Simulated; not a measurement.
The numbers below are computed, except where a source is named.
Species: Pu+. Configuration: [Xe] 4f14 5d10 5f6.5 6s1.5 6p6 7s1 (fractional occupations, a model configuration). Code: a radial shooting solver on a logarithmic mesh with Libxc functionals. Model: scalar-relativistic Kohn-Sham, r2SCAN, spin-polarised, spherical densities, finite nucleus; open shells are filled with parallel spins first (spin-orbit coupling, left out, can overturn this in heavy ions); meta-GGA in the generalised Kohn-Sham scheme; Fermi nuclear charge, rms radius 5.8948 fm. Some entries of the table are withheld. Estimate them.

| orbital | occ. | eigenvalue (eV) | r(max) (bohr) |
|---|---|---|---|
| 1s up | 1 | -122315.8 | 0.007815 |
| 1s down | 1 | -122315.7 | 0.007815 |
| 2s up | 1 | -23100.57 | 0.04671 |
| 2s down | 1 | -23100.57 | 0.04671 |
| 2p up | 3 | -19055.98 | 0.04015 |
| 2p down | 3 | -19055.96 | 0.04015 |
| 3s up | 1 | -5891.306 | 0.1323 |
| 3s down | 1 | -5890.399 | 0.1323 |
| 3p up | 3 | -4770.424 | 0.1356 |
| 3p down | 3 | -4769.477 | 0.1356 |
| 3d up | 5 | -3824.672 | 0.1111 |
| 3d down | 5 | -3823.951 | 0.1111 |
| 4s up | 1 | -1531.234 | 0.2944 |
| 4s down | 1 | -1530.747 | 0.2945 |
| 4p up | 3 | -1164.034 | 0.3154 |
| 4p down | 3 | -1163.690 | 0.3155 |
| 4d up | 5 | -802.8738 | 0.3184 |
| 4d down | 5 | -802.4591 | 0.3184 |
| 4f up | 7 | -424.9205 | 0.2761 |
| 4f down | 7 | -424.1181 | 0.2762 |
| 5s up | 1 | -347.5321 | 0.6106 |
| 5s down | 1 | -344.8829 | 0.6091 |
| 5p up | 3 | -233.8394 | 0.6787 |
| 5p down | 3 | -230.0983 | 0.6763 |
| 5d up | 5 | -115.3401 | 0.7644 |
| 5d down | 5 | -110.4694 | 0.7605 |
| 6s up | 1 | -57.8545 | 1.298 |
| 6s down | 0.5 | -52.7838 | 1.309 |
| 6p up | 3 | -30.5127 | 1.555 |
| 6p down | 3 | -26.9541 | 1.582 |
| 7s up | 1 | -9.4573 | 3.316 |
| 5f up | 6.5 | (1) | 0.9944 |
| 6d up | 0 | (2) | 2.315 |
| 7p up | 0 | (3) | 4.236 |
| 5f down | 0 | (4) | 0.9904 |

Answer. 
(1) 5f up eigenvalue (eV): -9.4048
(2) 6d up eigenvalue (eV): -7.2977
(3) 7p up eigenvalue (eV): -5.1278
(4) 5f down eigenvalue (eV): -4.3026

The run behind this took 0.32 s on one thread (processor not recorded).
